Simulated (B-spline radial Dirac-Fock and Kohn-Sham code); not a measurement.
The computed values come from a B-spline atomic structure program: independent-particle rates on relativistic LDA orbitals of the hole state (multipoles up to L = 3, Coulomb Auger matrix elements, transition energies from Dirac-Fock). Free neutral atoms.

Problem. Order these holes by fluorescence yield, smallest first.
A. Al L3 (2p3/2)
B. Ho M4 (3d3/2)
C. Pb L2 (2p1/2)
D. Hs K (1s)
E. Rg L3 (2p3/2)

Solution. A (0.000488), B (0.00715), C (0.388), E (0.595), D (0.983).
